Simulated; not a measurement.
Reaction (redistribution): `[NH2][ZnH]` + `[SiH3][O][ZnH]` → `[NH2][Zn][O][SiH3]` + `[ZnH2]`

Program: an electronic-structure code. Geometries: PBE0-D4/def2-TZVP. ΔE: electronic, gas phase. CBS: MP2 limit from def2 TZ/QZ plus the TZ coupled-cluster correction, frozen cores. DFT in def2-TZVPP. B3LYP here is the variant with VWN-RPA as its local correlation; programs differ in this. HSE06 is defined as in plane-wave codes. Scalar relativity is left out up to krypton. Each species was taken in one conformer, which may not be the lowest.

`[NH2][ZnH]`:

```xyz
5

N     0.591   -0.419    0.417
Zn   -0.538    0.532   -0.642
H     0.470   -1.416    0.514
H     0.885   -0.041    1.306
H    -1.407    1.343   -1.594
```

`[SiH3][O][ZnH]`:

```xyz
7

Si    0.163    0.070   -1.137
O     0.230    0.336    0.457
Zn   -0.231   -0.039    2.117
H     0.424   -1.363   -1.466
H     1.185    0.898   -1.833
H    -1.176    0.420   -1.692
H    -0.596   -0.322    3.554
```

`[NH2][Zn][O][SiH3]`:

```xyz
9

N    -0.352   -1.950    2.101
Zn   -0.294   -0.890    0.639
O    -0.358    0.007   -0.877
Si    0.184    1.348   -1.609
H     0.536   -2.336    2.395
H    -0.793   -1.544    2.916
H    -0.045    2.566   -0.775
H     1.648    1.269   -1.885
H    -0.526    1.531   -2.904
```

`[ZnH2]`:

```xyz
3

Zn    0.000    0.000    0.000
H     0.578    0.894   -1.119
H    -0.578   -0.894    1.119
```

```tsv
level	ΔE (eV)
B3LYP-D4	0.21
B2PLYP	0.21
r2SCAN0	0.21
HSE06	0.20
CCSD/def2-SVP	0.19
HF/def2-QZVPP	0.17
SCS-MP2/def2-QZVPP	0.19
CCSD/CBS(def2)	0.19
```

Question: What does CCSD(T)/CBS give? (Best estimate.)

Answer: The calculation gave: +0.19 eV. The listed levels differ from it by 0.02, 0.02, 0.02, 0.01, 0.00, -0.02, 0.00, 0.00 eV.

Largest T1 diagnostic among the species: 0.016.

Leaving LDA and LC-ωPBE aside and taking each functional with its dispersion term where it has one, the values, not all of them listed here, spread over 0.04 eV, from B97M-V to r2SCAN-D4. LDA lies +0.04 eV from PBE without D4.

Wall-clock times of runs on species here (3 to 9 atoms): PBE0-D4/def2-TZVPP single point (4 runs), 0.75 to 3.2 s each; LC-wPBE/def2-TZVPP single point (4 runs), 1.1 to 2.7 s each; B3LYP-D4/def2-TZVPP single point (4 runs), 1.1 to 5.5 s each; B97M-V/def2-TZVPP single point (4 runs), 1.8 to 9 s each; PBE0-D4/def2-TZVP relaxation (4 runs), 3.4 s to 2.1 min each; PBE0-D4/def2-TZVP vibrational analysis (4 runs), 9 s to 1.9 min each. They ran on 2 to 4 threads of Arm Neoverse V1 (where recorded). Some hosts were shared, and the program was a development build.
